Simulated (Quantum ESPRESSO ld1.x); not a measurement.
Input file for ld1.x (Quantum ESPRESSO 7.5):

```
 &input
    zed=86.0,
    iswitch=1,
    rel=2,
    dft='REVPBE',
    config='[Hg] 6p2',
    rel_dist='energy',
    verbosity='high',
    lsmall=.true.,
    prefix='ld1',
    max_out_wfc=37,
    file_charge='ld1.rho',
 /
```

It prints (banner and zero overlaps left out):

```
     Program LD1 v.7.5 starts

     --------------------------- All-electron run ----------------------------

     dirac relativistic calculation

     atomic number is 86.00
     dft =REVPBE   lsd =0 sic =0 latt =0  beta=0.20 tr2=1.0E-14
     Exchange-correlation= REVPBE
                           (   1   4   4   4   0   0   0)
     mesh =2133 r(mesh) =  99.64887 a.u. xmin = -8.00 dx = 0.00800
     1 Ry =  13.60569312 eV, c = 137.03599908

     n l j   nl                  e(Ry)          e(Ha)          e(eV)
     Spin orbit split results
     1 0 0.5 1S 1( 2.00)   -7239.676777834   -3619.838388917 -98500.8205489
     2 0 0.5 2S 1( 2.00)   -1319.554281869    -659.777140935 -17953.4506182
     2 1 0.5 2P 1( 2.00)   -1269.276407358    -634.638203679 -17269.3852868
     2 1 1.5 2P 1( 4.00)   -1067.036336701    -533.518168351 -14517.7689482
     3 0 0.5 3S 1( 2.00)    -325.927437992    -162.963718996  -4434.4687017
     3 1 0.5 3P 1( 2.00)    -303.214047815    -151.607023907  -4125.4372851
     3 1 1.5 3P 1( 4.00)    -257.468463103    -128.734231552  -3503.0368978
     4 0 0.5 4S 1( 2.00)     -80.081401600     -40.040700800  -1089.5629750
     4 1 0.5 4P 1( 2.00)     -70.085485059     -35.042742529   -953.5616021
     4 1 1.5 4P 1( 4.00)     -58.587309840     -29.293654920   -797.1209586
     3 2 1.5 3D 1( 4.00)    -220.783519205    -110.391759603  -3003.9128089
     3 2 2.5 3D 1( 6.00)    -211.210884688    -105.605442344  -2873.6704813
     5 0 0.5 5S 1( 2.00)     -17.876205681      -8.938102841   -243.2181687
     5 1 0.5 5P 1( 2.00)     -14.259048957      -7.129524479   -194.0042443
     5 1 1.5 5P 1( 4.00)     -11.853748958      -5.926874479   -161.2784707
     4 2 1.5 4D 1( 4.00)     -42.465182180     -21.232591090   -577.7682372
     4 2 2.5 4D 1( 6.00)     -40.323769494     -20.161884747   -548.6328333
     6 0 0.5 6S 1( 2.00)      -4.478822630      -2.239411315    -60.9374863
     5 2 1.5 5D 1( 4.00)      -6.669709076      -3.334854538    -90.7460149
     5 2 2.5 5D 1( 6.00)      -6.340507810      -3.170253905    -86.2670035
     4 3 2.5 4F 1( 6.00)     -19.281683256      -9.640841628   -262.3406653
     4 3 3.5 4F 1( 8.00)     -18.764018699      -9.382009349   -255.2974802
     6 1 0.5 6P 1( 2.00)      -3.513674437      -1.756837219    -47.8059761
     6 1 1.5 6P 1( 0.00)      -3.128699003      -1.564349502    -42.5681185
     Averaged results
     1 0     1S 1( 2.00)   -7239.676777834   -3619.838388917 -98500.8205489
     2 0     2S 1( 2.00)   -1319.554281869    -659.777140935 -17953.4506182
     2 1     2P 1( 6.00)   -1134.449693587    -567.224846794 -15434.9743944
     3 0     3S 1( 2.00)    -325.927437992    -162.963718996  -4434.4687017
     3 1     3P 1( 6.00)    -272.716991340    -136.358495670  -3710.5036936
     4 0     4S 1( 2.00)     -80.081401600     -40.040700800  -1089.5629750
     4 1     4P 1( 6.00)     -62.420034913     -31.210017457   -849.2678398
     3 2     3D 1(10.00)    -215.039938495    -107.519969248  -2925.7674124
     5 0     5S 1( 2.00)     -17.876205681      -8.938102841   -243.2181687
     5 1     5P 1( 6.00)     -12.655515624      -6.327757812   -172.1870619
     4 2     4D 1(10.00)     -41.180334568     -20.590167284   -560.2869948
     6 0     6S 1( 2.00)      -4.478822630      -2.239411315    -60.9374863
     5 2     5D 1(10.00)      -6.472188317      -3.236094158    -88.0586081
     4 3     4F 1(14.00)     -18.985874937      -9.492937469   -258.3159881
     6 1     6P 1( 2.00)      -3.257024148      -1.628512074    -44.3140710

     final scf error:  7.4E-15 reached in  34 iterations

     Etot =  -47236.594555 Ry,  -23618.297277 Ha, -642686.609685 eV

     Ekin =   56079.179161 Ry,   28039.589581 Ha,  762996.102259 eV
     Encl = -120197.526741 Ry,  -60098.763370 Ha,-1635370.662978 eV
     Eh   =   17728.810235 Ry,    8864.405118 Ha,  241212.751496 eV
     Exc  =    -847.057210 Ry,    -423.528605 Ha,  -11524.800462 eV
```

Run on one thread of a shared host, so times are rough (Intel(R) Xeon(R) Processor @ 2.60GHz): 0.81 s of CPU time, 1.2 s wall, 34 iterations on 2133 mesh points.
